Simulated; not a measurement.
Fractional charge and spin in the 6p shell of polonium: the spin-up occupation runs from 2 to 3 and the spin-down occupation from 0 to 1; the fullest corner is Po, [Hg] 6p(up 3, down 1). All-electron calculation, scalar-relativistic Kohn-Sham, PBE, spin-polarised, spherical densities, finite nucleus; Fermi nuclear charge, rms radius of each element as measured or else 0.836 A^(1/3) + 0.57 fm. Program: a radial shooting solver on a logarithmic mesh with Libxc functionals. Energy (eV) above the fullest corner. The planes named below are the two flat planes that join the four corners, with an edge along up + down = one added electron.

| down \ up | 2 | 2.25 | 2.5 | 2.75 | 3 |
|---|---|---|---|---|---|
| 0 | 25.981 | 20.778 | 16.089 | 11.906 | 8.219 |
| 0.25 | 21.173 | 16.517 | 12.364 | 8.703 | 5.526 |
| 0.5 | 16.850 | 12.730 | 9.099 | 5.949 | 3.266 |
| 0.75 | 13.005 | 9.408 | 6.287 | 3.631 | 1.429 |
| 1 | 9.628 | 6.540 | 3.915 | 1.739 | 0.000 |

Corners above the fullest one (they belong to Po+ and the next ion): (up 3, down 0) 8.219 eV, (up 2, down 1) 9.628 eV, (up 2, down 0) 25.981 eV. With half an added electron in each spin the energy lies 0.176 eV from the planes, and with half an added electron in spin up alone -1.011 eV. The planes are only a guide here: the flat-plane condition holds for ground states with one frontier orbital, while this shell is degenerate and averaged over m.

Cost: 25 timed runs behind this took 0.38 to 0.41 s of wall time each (median 0.39 s), on one thread of Arm Neoverse N1. The hosts were shared with other jobs.
